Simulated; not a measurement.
Question: All-electron atom: Ts in [Rn] 5f14 6d10 7s2 7p5 (a chosen configuration; the ground configuration is not known). Method: scalar-relativistic Kohn-Sham, BLYP, spin-polarised, spherical densities, finite nucleus; open shells are filled with parallel spins first (spin-orbit coupling, left out, can overturn this in heavy ions); Fermi nuclear charge, rms radius 6.13 fm (estimated from 0.836 A^(1/3) + 0.57 fm); computed with a radial shooting solver on a logarithmic mesh with Libxc functionals. Some entries of the table are withheld. Estimate them.

orbital  occ.  eigenvalue (eV)  <r> (bohr)
1s up       1        -217290.9    0.008966
1s down     1        -217290.9    0.008966
2s up       1        -45277.38     0.03774
2s down     1        -45277.38     0.03774
2p up       3        -32824.87     0.03920
2p down     3        -32824.86     0.03920
3s up       1        -12278.42     0.09922
3s down     1        -12278.42     0.09922
3p up       3        -8978.140      0.1105
3p down     3        -8978.134      0.1105
3d up       5        -7162.343      0.1026
3d down     5        -7162.337      0.1026
4s up       1        -3598.074      0.2115
4s down     1        -3598.065      0.2115
4p up       3        -2532.697      0.2416
4p down     3        -2532.688      0.2416
4d up       5        -1843.581      0.2499
4d down     5        -1843.571      0.2499
4f up       7        -1228.443      0.2361
4f down     7        -1228.434      0.2361
5s up       1        -984.8977      0.4141
5s down     1        -984.8808      0.4141
5p up       3        -625.9119      0.4853
5p down     3        -625.8967      0.4853
5d up       5        -370.2875      0.5439
5d down     5        -370.2689      0.5439
6s up       1        -205.9159      0.8214
6s down     1        -205.8742      0.8214
5f up       7        -139.8495      0.6252
5f down     7        -139.8245      0.6252
6p up       3        -102.8740         (1)
6p down     3        -102.8356         (2)
6d up       5         -31.0019       1.351
6d down     5         -30.8942       1.348
7s up       1         -24.5540       1.872
7s down     1         -24.2346       1.866
7p up       3          -6.2121         (3)
7p down     2          -5.7760         (4)

Answer: 
(1) 6p up <r> (bohr): 1.024
(2) 6p down <r> (bohr): 1.024
(3) 7p up <r> (bohr): 2.856
(4) 7p down <r> (bohr): 2.882

Run time: the calculation behind this needed 6.9 s (wall time) on one thread (processor not recorded).
